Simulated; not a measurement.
Spin states of NbS, started linear. Each multiplicity (2, 4, 6) was relaxed separately from this start (or a copy with other small noise):

```xyz
2

Nb     0.0222     0.0551    -1.2379
S     -0.0222    -0.0551     1.2379
```

Charge 0. Energies are electronic, without zero-point terms. Only these multiplicities were tried. The multiplicity alone is fixed; the spatial state is the one that the search reached.

Results with PBE/def2-TZVP with def2 ECPs (unrestricted):

```json
[
 {"state": "doublet", "ΔE (kcal/mol)": "10.2", "<S²>": "1.60", "point group": "C∞v", "bonding": "same bonds", "Hessian": "minimum"},
 {"state": "quartet", "ΔE (kcal/mol)": "0.0", "<S²>": "3.81", "point group": "C∞v", "bonding": "same bonds", "Hessian": "minimum"},
 {"state": "sextet", "ΔE (kcal/mol)": "57.4", "<S²>": "8.77", "point group": "C∞v", "bonding": "same bonds", "Hessian": "minimum"}
]
```

- doublet: Distances (Å): Nb1–S2 2.118.
- quartet: Distances (Å): Nb1–S2 2.136.
- sextet: Bonds (Å): Nb1–S2 2.380.

Spin–orbit coupling is left out, which matters for heavy atoms.
doublet: <S²> is 1.60 against 0.75 for a pure state, so the energy is that of a mixture of spin states.
